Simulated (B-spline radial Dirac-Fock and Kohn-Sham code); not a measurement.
Level of theory: Dirac-Fock energy differences between relaxed states, corrected for Breit and QED terms; a radial B-spline solver. Free atoms and ions in their tabulated ground configurations, energies from the vacuum level.

Q: Order these levels by binding energy, lowest first.
A. Nb⁺ 2p1/2
B. At 3p3/2
C. Rb⁷⁺ 2s
D. Hf⁶⁺ 3d3/2
E. Hg²⁺ 3p3/2
F. Rh 2p1/2

A: D (1816.0 eV), C (2195.4 eV), A (2478.5 eV), E (2880.5 eV), F (3156.2 eV), B (3423.5 eV).

Values without a named source are computed, but for edge energies of neutral atoms, which are taken from tables.
